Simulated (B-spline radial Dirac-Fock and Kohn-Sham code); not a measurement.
**Form factor and incoherent scattering function of Sg⁷²⁺**

System: the Sg⁷²⁺ ion, configuration [Ar] 3d10 4s2 4p4 (predicted ground configuration).

Input of the calculation (task.json; shells as n, l, electrons):

```json
{"items": [{
  "Z": 106,
  "q": 72,
  "cfg": [[1, 0, 2], [2, 0, 2], [2, 1, 6], [3, 0, 2], [3, 1, 6], [3, 2, 10], [4, 0, 2], [4, 1, 4]],
  "A": 269,
  "rrms": 5.9666,
  "do": ["scatter"],
  "s": [0.0, 0.07, 0.09, 0.1, 0.12, 0.15, 0.18, 0.22, 0.26, 0.32, 0.38, 0.46, 0.56, 0.67, 0.81, 0.98, 1.18, 1.42, 1.71, 2.06, 2.48, 3.0, 3.61],
  "pz": [0, 0.1, 0.14, 0.19, 0.26, 0.35, 0.48, 0.66, 0.9, 1.2, 1.7, 2.3, 3.1, 4.3, 5.9, 8.1, 11.0, 15.0, 21.0, 28.0, 39.0],
  "hv_scatter": [2000, 8047.8, 10000, 17479.3, 20000, 200000, 500000, 1000000]
}]}
```

Launch: `python xray_run.py task.json out`

Method: configuration-average Dirac-Fock orbitals. Computed with a radial atomic solver. f₀ is the Fourier transform of the spherical electron density, S the Waller-Hartree incoherent function, and s = sin θ/λ.

| s (Å⁻¹) | f₀ | S |
| --- | --- | --- |
| 0 | 34.000 | 0.000 |
| 0.07 | 33.975 | 0.026 |
| 0.09 | 33.958 | 0.043 |
| 0.1 | 33.949 | 0.053 |
| 0.12 | 33.926 | 0.077 |
| 0.15 | 33.885 | 0.119 |
| 0.18 | 33.834 | 0.171 |
| 0.22 | 33.753 | 0.255 |
| 0.26 | 33.656 | 0.354 |
| 0.32 | 33.481 | 0.532 |
| 0.38 | 33.272 | 0.742 |
| 0.46 | 32.943 | 1.068 |
| 0.56 | 32.456 | 1.543 |
| 0.67 | 31.830 | 2.137 |
| 0.81 | 30.916 | 2.977 |
| 0.98 | 29.663 | 4.076 |
| 1.18 | 28.050 | 5.416 |
| 1.42 | 26.017 | 7.013 |
| 1.71 | 23.567 | 8.848 |
| 2.06 | 20.807 | 10.872 |
| 2.48 | 17.932 | 13.014 |
| 3 | 15.036 | 15.269 |
| 3.61 | 12.360 | 17.492 |

f₀ starts at the number of electrons, 34, and has fallen to half at s ≈ 2.65 Å⁻¹. The sum of ⟨r²⟩ over the electrons is 0.6980 bohr².
